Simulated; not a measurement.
The cluster C₂₂⁺. The state is a doublet with charge 1. Geometry r2SCAN-D4/def2-SVP; atoms count from 1.

```xyz
22

C     2.232   -1.621   -1.034
C    -1.069    1.421   -1.430
C    -1.804   -0.146    0.962
C    -1.126    2.218   -0.171
C     0.148   -0.481    2.071
C    -1.035   -0.934   -1.108
C    -1.875    0.281   -1.125
C    -2.594    0.623    0.109
C    -1.054   -1.328    0.287
C    -2.387    2.002    0.413
C     2.061   -2.275    0.041
C     1.544   -0.584    1.817
C    -0.112    1.615    0.708
C    -0.680    0.571    1.595
C     1.251    1.226    0.178
C     1.339    0.875   -1.247
C     0.128   -0.567   -1.942
C    -0.052   -1.690    1.240
C     0.123    0.922   -1.964
C     2.025    0.425    1.007
C     1.541   -0.601   -1.599
C     1.396   -1.953    1.192
```

Single mean-field runs in def2-TZVP are fitted with def2-universal-jkfit. The charge 1 doublet is spin-contaminated (final ⟨S²⟩ up to 2.06, 0.75 for a pure state). Another isomer (doublet) lies 3.08 eV lower at PBE0-D4/def2-TZVP; other spin states weren't run for this one.

Problem. Estimate the Mulliken populations from the PBE0/def2-TZVP orbitals of the program.

Solution. 
| atom | charge (e) | spin (α − β) |
| --- | --- | --- |
| C1 | -0.01 | -0.41 |
| C2 | -0.02 | -0.15 |
| C3 | 0.04 | -0.14 |
| C4 | 0.21 | 0.27 |
| C5 | 0.10 | -0.08 |
| C6 | 0.08 | -0.03 |
| C7 | 0.09 | 0.06 |
| C8 | 0.17 | 0.13 |
| C9 | 0.00 | -0.05 |
| C10 | -0.14 | 0.54 |
| C11 | -0.02 | 0.43 |
| C12 | 0.11 | 0.02 |
| C13 | 0.02 | -0.12 |
| C14 | 0.01 | 0.10 |
| C15 | 0.04 | -0.06 |
| C16 | 0.05 | -0.06 |
| C17 | 0.03 | -0.40 |
| C18 | -0.04 | -0.02 |
| C19 | 0.13 | 0.18 |
| C20 | -0.07 | 0.84 |
| C21 | 0.05 | 0.30 |
| C22 | 0.17 | -0.36 |
Mulliken values depend strongly on the basis.

Problem. Where does the spin sit?

Solution. Summed by element: C 1.00, of 1 unpaired in all. Largest on single atoms: C20 0.84, C10 0.54, C11 0.43.

Problem. And the Mayer bond orders between heavy atoms (over 0.3)?

Solution. C1–C11 2.05 (1.27 Å); C1–C21 1.41 (1.36 Å); C2–C4 1.02 (1.49 Å); C2–C7 1.37 (1.43 Å); C2–C19 1.21 (1.40 Å); C3–C8 1.43 (1.39 Å); C3–C9 0.91 (1.55 Å); C3–C14 1.21 (1.48 Å); C4–C10 1.19 (1.41 Å); C4–C13 1.18 (1.47 Å); C5–C12 1.27 (1.42 Å); C5–C14 1.18 (1.42 Å); C5–C18 1.05 (1.48 Å); C6–C7 1.11 (1.48 Å); C6–C9 1.34 (1.45 Å); C6–C17 1.19 (1.48 Å); C7–C8 1.05 (1.47 Å); C8–C10 1.07 (1.43 Å); C9–C18 1.35 (1.43 Å); C11–C22 1.36 (1.37 Å); C12–C20 1.32 (1.38 Å); C12–C22 1.04 (1.51 Å); C13–C14 1.31 (1.48 Å); C13–C15 1.01 (1.51 Å); C15–C16 1.25 (1.47 Å); C15–C20 1.35 (1.39 Å); C16–C19 1.35 (1.41 Å); C16–C21 1.03 (1.53 Å); C17–C19 1.03 (1.49 Å); C17–C21 1.15 (1.45 Å); C18–C22 1.12 (1.47 Å).
